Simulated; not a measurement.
Reactions of H8OSSi3, SMILES `O[SiH2]S[SiH2][SiH3]`.

Isolated molecules relaxed with PBE0-D4/def2-TZVP; ΔE leaves out vibrations. CCSD(T)/CBS is the MP2 limit (def2-TZVPP, def2-QZVPP) plus CCSD(T) − MP2 in def2-TZVPP, frozen cores. This one scheme is used for every species. DFT in def2-TZVPP. For Ga, Se outer-core shells are correlated without core-valence functions, which leaves a few kJ/mol of doubt a bond. Scalar relativity is left out up to krypton. One conformer a species, not always the lowest. Close contacts that the SMILES don't draw, and that count in the energies: S···Al 2.54 Å in `[AlH2][O]CS`; S···Al 2.50 Å in `[AlH2][O]CS[SiH3]`.

| reaction | r2SCAN-D4 (kcal/mol) | PBE0-D4 (kcal/mol) |
| --- | --- | --- |
| `O[SiH2]S[SiH2][SiH3]` + `[AlH2][O]CS` → `[AlH2][O]CS[SiH3]` + `O[SiH2]S[SiH3]` | -12.6 | -11.4 |
| `O[SiH2]S[SiH2][SiH3]` + `O1[SiH2][SiH2][SiH2]1` → `[SiH3][SiH]1O[SiH2][SiH2]1` + `O[SiH2]S[SiH3]` | -0.6 | -0.5 |
| `O[SiH2]S[SiH2][SiH3]` + `O=CO` → `O=CO[SiH2][SiH3]` + `O[SiH2]S` | -2.9 | -0.8 |
| `O[SiH2]S[SiH2][SiH3]` + `[SiH3]S` → `O[SiH2]S[SiH3]` + `[SiH3][SiH2]S` | -0.3 | -0.1 |
| `O[SiH2]S[SiH2][SiH3]` + `N[Si](O)(Cl)Cl` → `O[SiH2]N[Si](O)(Cl)Cl` + `[SiH3][SiH2]S` | 0.0 | 0.8 |
| `O[SiH2]S[SiH2][SiH3]` + `[NH2][ZnH]` → `O[SiH2][NH][ZnH]` + `[SiH3][SiH2]S` | -3.1 | -1.7 |
| `O[SiH2]S[SiH2][SiH3]` + `[NH2][GaH][OH]` → `[NH2][GaH][O][SiH2]O` + `[SiH3][SiH2]S` | -13.8 | -12.2 |
| `O[SiH2]S[SiH2][SiH3]` + `OBF` → `FBO[SiH2][SiH3]` + `O[SiH2]S` | -3.9 | -1.7 |
| `O[SiH2]S[SiH2][SiH3]` + `[NH2][AlH2]` → `[AlH2][NH][SiH2][SiH3]` + `O[SiH2]S` | 3.9 | 4.7 |
| `O[SiH2]S[SiH2][SiH3]` + `C[SeH]` → `C[Se][SiH2]O` + `[SiH3][SiH2]S` | 2.6 | 2.7 |

(1) Give the CCSD(T)/CBS values in the same order. (Best estimate.)

Largest T1 diagnostic: 0.016, for `O=CO`.

Answers

(1) Computed: -13.4, -0.4, -3.7, -0.2, -0.7, -3.7, -14.3, -4.2, 3.4, 2.2 kcal/mol.

Wall-clock times of runs on species here (5 to 13 atoms): PBE0-D4/def2-TZVPP single point (23 runs), 1.3 to 6.5 s each on 2 to 4 threads, plus one NVIDIA H100 GPU for one of the runs; CCSD(T)/def2-TZVPP single point (21 runs), 8 s to 16 min each on 2 to 4 threads, plus one NVIDIA H100 GPU for 2 of the runs. They ran on various AMD EPYC and Arm Neoverse processors (where recorded). Some hosts and some GPUs were shared, and the program was a development build.
